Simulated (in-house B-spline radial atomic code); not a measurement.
Orbital energies and mean radii along the 35-electron series, configuration 1s2 2s2 2p6 3s2 3p6 3d10 4s2 4p1/2(2) 4p3/2(3). The effective charge is n√(-2ε), a non-relativistic measure. Computed with a radial B-spline atomic code at the basis-set limit: Dirac-Hartree-Fock, jj configuration that fills j = l - 1/2 first, finite nuclei.

| ion | Z | energy of 3d3/2 (Eh) | mean radius of 3d3/2 (bohr) | energy of 4p3/2 (Eh) | mean radius of 4p3/2 (bohr) | effective charge of 3d3/2 |
| --- | --- | --- | --- | --- | --- | --- |
| Bk62+ | 97 | -293.75 | 0.12304 | -157.6 | 0.28841 | 72.716 |
| Cf63+ | 98 | -302.24 | 0.1214 | -162.28 | 0.28444 | 73.758 |
| Es64+ | 99 | ? | ? | ? | ? | ? |
| Fm65+ | 100 | -319.58 | 0.11821 | -171.85 | 0.27681 | 75.845 |
| Md66+ | 101 | ? | ? | ? | ? | ? |
| No67+ | 102 | -337.44 | 0.11517 | -181.7 | 0.26954 | 77.935 |
| Lr68+ | 103 | -346.56 | 0.11371 | -186.74 | 0.26604 | 78.981 |
| Rf69+ | 104 | -355.81 | 0.11227 | -191.85 | 0.26261 | 80.028 |

(1) Fill in the row of Es64+.

(2) Fill in the row of Md66+.

(3) How does the screening of 3d3/2 change?

Answers

(1) energy of 3d3/2 (Eh): -310.84; mean radius of 3d3/2 (bohr): 0.11979; energy of 4p3/2 (Eh): -167.03; mean radius of 4p3/2 (bohr): 0.28058; effective charge of 3d3/2: 74.801.

(2) energy of 3d3/2 (Eh): -328.44; mean radius of 3d3/2 (bohr): 0.11668; energy of 4p3/2 (Eh): -176.74; mean radius of 4p3/2 (bohr): 0.27313; effective charge of 3d3/2: 76.89.

(3) Z less the effective charge goes from 24.28 at Z = 97 to 23.97 at Z = 104.

Cost: 8 timed runs behind this took 0.31 to 0.51 s of wall time each (median 0.48 s), on one thread (processor not recorded).
